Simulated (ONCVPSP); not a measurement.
**Hardness and transferability of assorted potentials**

Generated with ld1.x 7.5 (TM, RRKJ, ultrasoft, PAW), atompaw 4.2 or ONCVPSP 4.0.1. The cutoff is in Ry: for ld1.x and atompaw files where the sum of valence levels is converged to 10 mRy in a Bessel basis, for ONCV files where the hardest occupied wave has 1 mHa per electron of residual kinetic energy. The error is the largest all-electron minus pseudo excitation energy over each file’s own four to seven test configurations (ionisations up to +4, promotions, holes and added fractions of an electron), all of which were solved. The labels leave out finer settings (local radius, basis sizes, second energies), which also bear on the numbers. Spin-polarised tests are not counted. The rows are a selection from randomly drawn settings: files with unsolved tests, undetermined cutoffs or missed reference levels are left out.

A true bound ghost makes a file unfit for plane-wave use even where its test errors are small: the radial tests pick states by their node count and pass the ghost by.

| element | potential | cutoff (Ry) | largest error (meV) | bound ghosts |
| --- | --- | --- | --- | --- |
| F | ONCV, PBEsol, scalar-relativistic, rc 0.65/1.20/1.25 (spd), local smoothed, core correction no, reference 2s2 2p5, qcut 10.5/10.2/8.5, projectors 1/2/2 | 109 | +639 | none |
| Xe | ONCV, LDA (Perdew-Zunger), scalar-relativistic, rc 1.25/1.45/1.10 (spd), local d, core correction yes, reference 4s2 4p6 4d10 5s2 5p5.75, qcut 9.2/7.9/17.1, projectors 2/3/0 | 139 | -49 | none |
| Ir | ONCV, LDA (Perdew-Zunger), non-relativistic, rc 1.85/1.35/1.35 (spd), local smoothed, core correction yes, reference 5s2 5p6 5d7 6s2, qcut 8.3/6.8/7, projectors 2/2/2 | 114 | -14 | none |
| At | ONCV, LDA (Perdew-Wang 92), scalar-relativistic, rc 1.50/1.15/1.05 (spd), local smoothed, core correction yes, reference 5s2 5p6 5d10 6s2 6p5, qcut 7.4/11.7/9.2, projectors 2/2/1 | 107 | -26 | s |

Task: Fill in the row for Ru: ONCV, PBE, scalar-relativistic, rc 1.60/1.75/2.25 (spd), local smoothed, core correction yes, reference 4s2 4p6 4d7 5s1, qcut 9.3/6.9/5.6, projectors 2/2/2.

Result: cutoff 53 Ry, largest error +68 meV, bound ghosts: none.

Task: Fill in the row for Ir: ONCV, PBE, fully relativistic, rc 1.55/1.10/1.45 (spd), local smoothed, core correction yes, reference 5s2 5p6 5d7 6s2, qcut 9.1/6.1/6.9, projectors 3/2/2.

Result: cutoff 227 Ry, largest error +3.0 meV, bound ghosts: none.

Task: Fill in the row for V: ONCV, PBEsol, scalar-relativistic, rc 1.34/1.18/2.36 (spd), local smoothed, core correction yes, reference 3s2 3p6 3d3 4s0.5, qcut 11.9/13.5/7.1, projectors 2/1/2.

Result: cutoff 93 Ry, largest error -187 meV, bound ghosts: none.

Timing: 7 timed runs behind this took 2 to 8.8 s of wall time each (median 5.3 s), on one thread (processor not recorded).
